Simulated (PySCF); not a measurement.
## Simulated absorption spectrum

Species: C8H11P.
SMILES: `CP(C)c1ccccc1`

Computed with PySCF, TDDFT CAM-B3LYP/def2-SVPD, vertical, gas phase, core orbitals frozen in the response. Isolated species at its PBE0-D3(BJ)/def2-SVP geometry (one conformer only). Torsions of this conformer, `[CH3:1][P:2]([CH3:3])[c:4]1[cH:5][cH:6][cH:7][cH:8][cH:9]1`: C1–P2–C4–C5 -76°.

Each state is given a Gaussian of 0.5 eV full width at half maximum, with ε(max) = 2.175×10⁸ f / Δν̃ (Δν̃ the width in cm⁻¹). The cross-section is σ = 3.8235×10⁻²¹ ε cm², given in Mb (10⁻¹⁸ cm²). The width is an assumption, not a result. The curve ends short of the highest state used, and states not computed would add to its high-energy end.

```json
{"λ (nm)": "188.0", "σ (Mb)": "56.82"}
{"λ (nm)": "191.1", "σ (Mb)": "38.09"}
{"λ (nm)": "194.3", "σ (Mb)": "31.61"}
{"λ (nm)": "197.4", "σ (Mb)": "29.71"}
{"λ (nm)": "200.5", "σ (Mb)": "27.50"}
{"λ (nm)": "203.6", "σ (Mb)": "23.51"}
{"λ (nm)": "206.8", "σ (Mb)": "18.01"}
{"λ (nm)": "209.9", "σ (Mb)": "12.69"}
{"λ (nm)": "213.0", "σ (Mb)": "8.81"}
{"λ (nm)": "216.2", "σ (Mb)": "7.45"}
{"λ (nm)": "219.3", "σ (Mb)": "9.30"}
{"λ (nm)": "222.4", "σ (Mb)": "14.20"}
{"λ (nm)": "225.5", "σ (Mb)": "21.19"}
{"λ (nm)": "228.7", "σ (Mb)": "28.74"}
{"λ (nm)": "231.8", "σ (Mb)": "34.24"}
{"λ (nm)": "234.9", "σ (Mb)": "36.40"}
{"λ (nm)": "238.0", "σ (Mb)": "34.76"}
{"λ (nm)": "241.2", "σ (Mb)": "29.88"}
{"λ (nm)": "244.3", "σ (Mb)": "23.51"}
{"λ (nm)": "247.4", "σ (Mb)": "17.00"}
{"λ (nm)": "250.6", "σ (Mb)": "11.21"}
{"λ (nm)": "253.7", "σ (Mb)": "6.96"}
{"λ (nm)": "256.8", "σ (Mb)": "4.04"}
{"λ (nm)": "259.9", "σ (Mb)": "2.21"}
{"λ (nm)": "263.1", "σ (Mb)": "1.12"}
{"λ (nm)": "266.2", "σ (Mb)": "0.55"}
{"λ (nm)": "269.3", "σ (Mb)": "0.26"}
{"λ (nm)": "272.4", "σ (Mb)": "0.11"}
{"λ (nm)": "275.6", "σ (Mb)": "0.05"}
{"λ (nm)": "278.7", "σ (Mb)": "0.02"}
```

**Question.** Locate the maxima and give the states behind the curve.

**Answer.** 235 nm (5.27 eV), ε about 9500, made up of S2 (98%) (ε in L mol⁻¹ cm⁻¹; maxima over ε = 5, shares over 10%). At its high-energy end, 6.59 eV, the curve is still rising (ε about 15000, from S5, S6, S7, S8 and S9). The states used: S1 5.20 eV (f 0.0039); S2 5.28 eV (f 0.173); S3 6.08 eV (f 0.062); S4 6.27 eV (f 0.018); S5 6.32 eV (f 0.064); S6 6.56 eV (f 0.034); S7 6.79 eV (f 0.122); S8 7.00 eV (f 0.581); S9 7.05 eV (f 0.302); S10 7.19 eV (f 0.141).

**Question.** On this curve, what absorbance would a 10⁻³ mol/L sample give at 222 nm over a 1 cm path?

**Answer.** 222 nm is 5.585 eV, where ε is about 3500 L mol⁻¹ cm⁻¹, so A = ε c l ≈ 3.5 (Beer–Lambert, with the gas-phase spectrum and the assumed width).

**Question.** What would ε be at 5.27 eV, the highest of these maxima, with half the width (0.25 eV)?

**Answer.** About 19000 L mol⁻¹ cm⁻¹ against 9520, a factor of about 1.99; a lone state at its own centre would give exactly 2.

**Question.** Coming from long wavelengths, where does ε first pass 100 L mol⁻¹ cm⁻¹?

**Answer.** At about 268 nm (4.63 eV), 0.57 eV below S1.

The vertical ionisation energy (ΔSCF) is 8.11 eV, 0.92 eV above S10.

The run took 2.8 min of wall time on AMD EPYC 7R13, one thread, shared host, and the process peaked at 1.7 GiB of memory.
